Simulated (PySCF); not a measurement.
CH$_{8}$AlGeNO$_{2}$ (SMILES C[N]([GeH3])[Al]([OH])[OH]), singlet, at a GFN2-xTB geometry (such geometries of metal compounds can be far from the true shape), with bond 10-3 at 2.4 times its length.

The PySCF input:
```python
from pyscf import gto, scf, mcscf
import numpy

mol = gto.M(
    atom='''
Ge   -1.44091363   -0.56849817    0.63599816
N    -0.26642864    0.36665733   -0.39110442
C    -0.90270098    1.26059238   -1.35158642
Al    1.53479977    0.23864218   -0.28017692
O     2.05826647   -0.82643401    0.85484245
O     2.51779231    1.13155609   -1.25226980
H    -2.32896593    0.41608329    1.36051202
H    -0.71564086   -1.44939305    1.58872332
H    -2.34389897   -1.36642337   -0.27550094
H     0.89628339    2.54092760   -2.75525558
H    -1.54432908    0.70007594   -2.04229073
H    -1.53176660    1.99962175   -0.84061609
H     2.66694935   -1.32469797    1.37935873
H     2.78035146    1.74912893   -1.91671052
''',
    basis='sto-3g',
    verbose=4,
)

mf = scf.RHF(mol)
mf.kernel()
mc = mcscf.CASSCF(mf, 6, 4)
mc.fix_spin_(ss=0.0)
mc = mc.state_average_([0.5, 0.5])
mc.kernel()
```

Q: What is the computed total energy of the lowest state (SA2-CASSCF(4,6)/STO-3G in PySCF)?

A: -2534.1546 Eh

Q: Predict the SCF-reference Mulliken (on the basis functions themselves) charges in atom order from SA2-CASSCF(4,6)/STO-3G.

A: Ge1 0.69, N2 -0.66, C3 0.01, Al4 1.30, O5 -0.62, O6 -0.62, H7 -0.15, H8 -0.12, H9 -0.15, H10 -0.16, H11 0.04, H12 0.04, H13 0.19, H14 0.20

Q: What is the computed SCF-reference HOMO energy (SA2-CASSCF(4,6)/STO-3G)?

A: -4.51 eV

Q: Estimate the number of basis functions that SA2-CASSCF(4,6)/STO-3G returns for this input.

A: 55
